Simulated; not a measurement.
A made-up structure of CH₂BOSi, doublet:

B1  (1.707, 0.369, -0.796)
C2  (0.602, 0.123, -0.037)
Si3  (-1.036, -0.199, -0.346)
O4  (-2.151, -0.459, 0.820)
H5  (2.709, 0.589, -1.369)
H6  (2.066, 1.425, -0.515)
(Å)

It is relaxed with PBE-D4/def2-SVP and then PBE0-D4/def2-TZVP. Atoms count as bonded within 1.22 times the sum of their covalent radii (H–H: 0.88 Å). The end point is not checked to be a true minimum.

(1) Does its bonding change? (A judgement: the text doesn't fix the answer.)

Answers

(1) Computed: No: no bond forms or breaks.

Where it ends: The first stage lowers the energy by 2.04 eV in 12 steps. It ends as CH₂BOSi ([BH2][C][Si][O]):
```
atom    x (Å)    y (Å)    z (Å)
  B1   1.8619   0.7094  -0.7352
  C2   0.5428   0.2705  -0.3417
 Si3  -0.9780  -0.2320   0.1116
  O4  -2.3564  -0.6877   0.5221
  H5   2.4662   0.1181  -1.5875
  H6   2.3610   1.6680  -0.2121
```

Labels in which every atom is bracketed show which atoms are joined, not bond orders.

For scale, one of the runs: PBE0-D4/def2-TZVP relaxation, 142 basis functions, launched by `dft run in.yaml --threads 2 --pin off --events-out ev --progress --plain --max-ram 4352MiB`. The run took about 45 s on 2 CPU threads of an Intel Xeon (shared host).
